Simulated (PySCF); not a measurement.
C₂H₅S (SMILES [CH2]CS), doublet, geometry from GFN2-xTB; TPSS/STO-3G in PySCF.

Input for PySCF:
```python
from pyscf import gto, scf, dft

mol = gto.Mole()
mol.atom = '''
    C     1.61539525    0.63943463   -0.03512315
    C     0.21878868    0.89346518    0.00021965
    S    -0.81137019   -0.79030408    0.02102048
    H    -1.99136572   -0.17871072   -0.04841009
    H    -0.12927624    1.36835515    0.91318129
    H    -0.17336809    1.36397293   -0.89715921
    H     2.16151512    0.45934979    0.87196639
    H     2.10931445    0.43449933   -0.96648507
'''
mol.basis = 'sto-3g'
mol.spin = 1
mol.verbose = 4
mol.build()

mf = dft.UKS(mol)
mf.xc = 'tpss'
mf.grids.level = 4
mf.kernel()
mf.analyze()
```

Problem. What does PySCF print? Leave out banner, timings and long lists.

Solution. 
```
PySCF version 2.14.0

[INPUT] verbose = 4
[INPUT] num. atoms = 8
[INPUT] num. electrons = 33
[INPUT] charge = 0
[INPUT] spin (= nelec alpha-beta = 2S) = 1
[INPUT] symmetry False subgroup None
[INPUT] Mole.unit = angstrom
[INPUT] Symbol           X                Y                Z      unit          X                Y                Z       unit  Magmom
[INPUT]  1 C      1.615395250000   0.639434630000  -0.035123150000 AA    3.052654605423   1.208356325263  -0.066373134132 Bohr   0.0
[INPUT]  2 C      0.218788680000   0.893465180000   0.000219650000 AA    0.413450684355   1.688404492035   0.000415078343 Bohr   0.0
[INPUT]  3 S     -0.811370190000  -0.790304080000   0.021020480000 AA   -1.533267444736  -1.493458266326   0.039722950207 Bohr   0.0
[INPUT]  4 H     -1.991365720000  -0.178710720000  -0.048410090000 AA   -3.763135824647  -0.337714316324  -0.091481811766 Bohr   0.0
[INPUT]  5 H     -0.129276240000   1.368355150000   0.913181290000 AA   -0.244296688014   2.585816474638   1.725662540177 Bohr   0.0
[INPUT]  6 H     -0.173368090000   1.363972930000  -0.897159210000 AA   -0.327618208839   2.577535279021  -1.695385197031 Bohr   0.0
[INPUT]  7 H      2.161515120000   0.459349790000   0.871966390000 AA    4.084671590906   0.868045298476   1.647777666926 Bohr   0.0
[INPUT]  8 H      2.109314450000   0.434499330000  -0.966485070000 AA    3.986026621088   0.821084735007  -1.826392085781 Bohr   0.0

nuclear repulsion = 97.4524269551136
number of shells = 16
number of NR pGTOs = 72
number of NR cGTOs = 24
basis = sto-3g
ecp = {}

******** <class 'pyscf.dft.uks.UKS'> ********
method = UKS
initial guess = minao
damping factor = 0
level_shift factor = 0
DIIS = <class 'pyscf.scf.diis.CDIIS'>
diis_start_cycle = 1
diis_space = 8
diis_damp = 0
SCF conv_tol = 1e-09
SCF conv_tol_grad = None
SCF max_cycles = 50
direct_scf = True
direct_scf_tol = 1e-13
number electrons alpha = 17  beta = 16
XC library pyscf.dft.libxc version 7.1.2
    S. Lehtola, C. Steigemann, M. J. T. Oliveira, and M. A. L. Marques,  SoftwareX 7, 1–5 (2018)
XC functionals = tpss
    J. Tao, J. P. Perdew, V. N. Staroverov, and G. E. Scuseria,  Phys. Rev. Lett. 91, 146401 (2003)
    J. P. Perdew, J. Tao, V. N. Staroverov, and G. E. Scuseria,  J. Chem. Phys. 120, 6898 (2004)
    J. Tao, J. P. Perdew, V. N. Staroverov, and G. E. Scuseria,  Phys. Rev. Lett. 91, 146401 (2003)
    J. P. Perdew, J. Tao, V. N. Staroverov, and G. E. Scuseria,  J. Chem. Phys. 120, 6898 (2004)
radial grids:
    Treutler-Ahlrichs [JCP 102, 346 (1995); DOI:10.1063/1.469408] (M4) radial grids

becke partition: Becke, JCP 88, 2547 (1988); DOI:10.1063/1.454033
pruning grids: <function nwchem_prune>
grids dens level: 4
symmetrized grids: False
atomic radii adjust function: <function treutler_atomic_radii_adjust>
small_rho_cutoff = 0
Set gradient conv threshold to 3.16228e-05
tot grids = 164448
init E= -471.859638137144

cycle= 1 E= -471.988979811403  delta_E= -0.129  |g|= 0.14  |ddm|= 2.46
cycle= 2 E= -471.996315804447  delta_E= -0.00734  |g|= 0.122  |ddm|= 0.564
cycle= 3 E= -472.009472479927  delta_E= -0.0132  |g|= 0.0324  |ddm|= 0.277
cycle= 4 E= -472.010220851447  delta_E= -0.000748  |g|= 0.00898  |ddm|= 0.0631
cycle= 5 E= -472.0103056851  delta_E= -8.48e-05  |g|= 0.00209  |ddm|= 0.0235
cycle= 6 E= -472.010311691085  delta_E= -6.01e-06  |g|= 0.000519  |ddm|= 0.00725
cycle= 7 E= -472.010312077379  delta_E= -3.86e-07  |g|= 0.000159  |ddm|= 0.00185
cycle= 8 E= -472.010312098601  delta_E= -2.12e-08  |g|= 6e-05  |ddm|= 0.00038
cycle= 9 E= -472.01031210192  delta_E= -3.32e-09  |g|= 9.32e-06  |ddm|= 0.000134
cycle= 10 E= -472.010312102059  delta_E= -1.38e-10  |g|= 2.24e-06  |ddm|= 3.07e-05
Extra cycle  E= -472.010312102066  delta_E= -7.73e-12  |g|= 8.54e-07  |ddm|= 6.98e-06
converged SCF energy = -472.010312102066  <S^2> = 0.75716033  2S+1 = 2.0071476
**** SCF Summaries ****
Total Energy =                        -472.010312102066393
Nuclear Repulsion Energy =              97.452426955113609
One-electron Energy =                 -845.374359821219286
Two-electron Energy =                  275.911620764039299
Two-electron Coulomb Energy =          314.501871567375417
DFT Exchange-Correlation Energy =      -38.590250803336112
**** MO energy ****
                             alpha | beta                alpha | beta
MO #1   energy= -87.176341788765   | -87.1752400287503  occ= 1 | 1
MO #2   energy= -9.83842148362132  | -9.84029737050481  occ= 1 | 1
MO #3   energy= -9.80539166587521  | -9.79082782220792  occ= 1 | 1
MO #4   energy= -7.36682582470099  | -7.36536962562779  occ= 1 | 1
MO #5   energy= -5.34679427755903  | -5.34467336054102  occ= 1 | 1
MO #6   energy= -5.34051935695841  | -5.33787001526758  occ= 1 | 1
MO #7   energy= -5.31952470855421  | -5.3187840235674   occ= 1 | 1
MO #8   energy= -0.69007380534896  | -0.677696466322104 occ= 1 | 1
MO #9   energy= -0.584031164477454 | -0.56767077098711  occ= 1 | 1
MO #10  energy= -0.50439039983252  | -0.492647370029809 occ= 1 | 1
MO #11  energy= -0.399734544157009 | -0.395155509993008 occ= 1 | 1
MO #12  energy= -0.339880292614504 | -0.333068306448942 occ= 1 | 1
MO #13  energy= -0.300188739465109 | -0.295894085727319 occ= 1 | 1
MO #14  energy= -0.297768633387387 | -0.288699342349412 occ= 1 | 1
MO #15  energy= -0.209215068599172 | -0.197271856085335 occ= 1 | 1
MO #16  energy= -0.100101853497688 | -0.0690332858723159 occ= 1 | 1
MO #17  energy= -0.0725695462405296 | 0.00811161542854222 occ= 1 | 0
MO #18  energy= 0.158644507328832  | 0.176833088554214  occ= 0 | 0
MO #19  energy= 0.270537404567276  | 0.277748649528848  occ= 0 | 0
MO #20  energy= 0.372805121525741  | 0.384724672369156  occ= 0 | 0
MO #21  energy= 0.400247495281516  | 0.438622195673767  occ= 0 | 0
MO #22  energy= 0.438979276843587  | 0.457574758938555  occ= 0 | 0
MO #23  energy= 0.517865140499767  | 0.547189562524967  occ= 0 | 0
MO #24  energy= 0.572605304262343  | 0.601836738478729  occ= 0 | 0

To work with the spin densities directly, `use mulliken_meta_spin()` only printing them here.

 ** Mulliken spin pop alpha/beta on meta-lowdin orthogonal AOs **
 ** Mulliken Spin Density (per AO)  **
spin_pop of  0 C 1s       -0.00002
spin_pop of  0 C 2s        0.05038
spin_pop of  0 C 2px       0.07041
spin_pop of  0 C 2py       0.79176
spin_pop of  0 C 2pz       0.02554
spin_pop of  1 C 1s        0.00000
spin_pop of  1 C 2s       -0.01364
spin_pop of  1 C 2px      -0.03186
spin_pop of  1 C 2py      -0.04799
spin_pop of  1 C 2pz      -0.00585
spin_pop of  2 S 1s        0.00000
spin_pop of  2 S 2s        0.00000
spin_pop of  2 S 3s        0.00243
spin_pop of  2 S 2px       0.00003
spin_pop of  2 S 2py       0.00010
spin_pop of  2 S 2pz       0.00000
spin_pop of  2 S 3px       0.04928
spin_pop of  2 S 3py       0.14626
spin_pop of  2 S 3pz       0.00045
spin_pop of  3 H 1s       -0.00140
spin_pop of  4 H 1s        0.01358
spin_pop of  5 H 1s        0.01562
spin_pop of  6 H 1s       -0.03255
spin_pop of  7 H 1s       -0.03254
 ** Mulliken Spin Density (per atom)  **
spin density of  0 C =      0.93807
spin density of  1 C =     -0.09934
spin density of  2 S =      0.19855
spin density of  3 H =     -0.00140
spin density of  4 H =      0.01358
spin density of  5 H =      0.01562
spin density of  6 H =     -0.03255
spin density of  7 H =     -0.03254
 ** Mulliken pop alpha/beta on meta-lowdin orthogonal AOs **
 ** Mulliken pop       alpha | beta **
pop of  0 C 1s        0.99983 | 0.99986
pop of  0 C 2s        0.55488 | 0.50450
pop of  0 C 2px       0.52946 | 0.45905
pop of  0 C 2py       0.89957 | 0.10781
pop of  0 C 2pz       0.52558 | 0.50004
pop of  1 C 1s        0.99982 | 0.99982
pop of  1 C 2s        0.52438 | 0.53802
pop of  1 C 2px       0.49233 | 0.52419
pop of  1 C 2py       0.47628 | 0.52427
pop of  1 C 2pz       0.51861 | 0.52446
pop of  2 S 1s        1.00000 | 1.00000
pop of  2 S 2s        0.99980 | 0.99980
pop of  2 S 3s        0.91892 | 0.91649
pop of  2 S 2px       0.99933 | 0.99930
pop of  2 S 2py       0.99951 | 0.99941
pop of  2 S 2pz       1.00000 | 0.99999
pop of  2 S 3px       0.49965 | 0.45037
pop of  2 S 3py       0.64837 | 0.50211
pop of  2 S 3pz       0.99685 | 0.99639
pop of  3 H 1s        0.52328 | 0.52469
pop of  4 H 1s        0.48298 | 0.46940
pop of  5 H 1s        0.48390 | 0.46828
pop of  6 H 1s        0.46334 | 0.49588
pop of  7 H 1s        0.46334 | 0.49587
In total            17.00000 | 16.00000
 ** Mulliken atomic charges   ( Nelec_alpha | Nelec_beta ) **
charge of  0C =     -0.08057  (     3.50932      2.57125 )
charge of  1C =     -0.12218  (     3.01142      3.11076 )
charge of  2S =      0.07372  (     8.06242      7.86387 )
charge of  3H =     -0.04797  (     0.52328      0.52469 )
charge of  4H =      0.04763  (     0.48298      0.46940 )
charge of  5H =      0.04781  (     0.48390      0.46828 )
charge of  6H =      0.04078  (     0.46334      0.49588 )
charge of  7H =      0.04079  (     0.46334      0.49587 )
Dipole moment(X, Y, Z, Debye): -0.25982,  0.86580, -0.04412
```
